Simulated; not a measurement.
Reactions of AlH$_{3}$OS, SMILES `[OH][AlH][SH]`.

Program: an electronic-structure code. Geometries: PBE0-D4/def2-TZVP. ΔE: electronic, gas phase. CBS: MP2 limit from def2 TZ/QZ plus the TZ coupled-cluster correction, frozen cores. This one scheme is used for every species. DFT in def2-TZVPP. For Ga, Se outer-core shells are correlated without core-valence functions, which leaves a few kJ/mol of doubt a bond. Scalar relativity is left out up to krypton. One conformer a species, not always the lowest. Close contacts that the SMILES don't draw, and that count in the energies: O···B 1.68 Å in `BCO`; B···O 1.69 Å in `OC[BH][AlH][SH]`.

```csv
reaction,r2SCAN-D4 (kJ/mol),CCSD(T)/CBS(def2) (kJ/mol)
`[OH][AlH][SH]` + `C[SeH]` → `C[Se][AlH][OH]` + H₂S,-1,-4
`[OH][AlH][SH]` + H₂S → `[SH][AlH][SH]` + H₂O,20,18
`[OH][AlH][SH]` + `C=COCCC` → `C=C[O][AlH][OH]` + `CCCS`,-32,-39
`[OH][AlH][SH]` + `C=N` → `C=[N][AlH][SH]` + H₂O,61,63
`[OH][AlH][SH]` + `[F][Ga]([F])[SH]` → `[OH][Al]([SH])[SH]` + `[F][GaH][F]`,-33,-32
`[OH][AlH][SH]` + `N=CO` → `N=[C](O)[AlH][SH]` + H₂O,153,147
`[OH][AlH][SH]` + H₂ → `[OH][AlH2]` + H₂S,105,99
`[OH][AlH][SH]` + `BCO` → `OC[BH][AlH][SH]` + H₂O,163,160
`[OH][AlH][SH]` + `C=CC1=CC1` → `C=[CH][AlH][OH]` + `SC1=CC1`,144,142
`[OH][AlH][SH]` + `BO` → `B[O][AlH][OH]` + H₂S,-21,-24
```

Largest T1 diagnostic: 0.015, for `[F][GaH][F]`.

Wall times of runs on species here (2 to 16 atoms): PBE0-D4/def2-TZVPP single point (25 runs), 0.05 to 12 s each on 2 to 4 threads, plus one NVIDIA H100 GPU for one of the runs; PBE0-D4/def2-TZVP vibrational analysis (20 runs), 0.15 s to 6.6 min each on 2 to 4 threads. They ran on various AMD EPYC, Arm Neoverse and Intel Xeon processors (where recorded). Some hosts and some GPUs were shared, and the program was a development build.
